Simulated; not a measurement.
A geometry relaxed with B3LYP-D3(BJ)/def2-TZVPD, charge -1, multiplicity 3:

```xyz
7

C      2.8265    -0.1474    -0.2004
N      1.6655    -0.4190    -0.0768
B      0.3278    -0.7843     0.0719
C     -0.9548     0.1501     0.0554
H     -1.8835    -0.4129     0.1822
H     -1.0502     0.7082    -0.8911
H     -0.9312     0.9053     0.8588
```

Problem. Write the SMILES and the bond lengths and angles.

Solution. `[C-]#[N+][B-]C`
Bonds (Å): C1–N2 1.199, N2–B3 1.395, B3–C4 1.587, C4–H5 1.093, C4–H6 1.103, C4–H7 1.103. Angles (°): C1–N2–B3 177.9, N2–B3–C4 128.3, B3–C4–H5 112.5, B3–C4–H6 112.1, B3–C4–H7 112.2, H5–C4–H6 106.7, H5–C4–H7 106.6, H6–C4–H7 106.3.
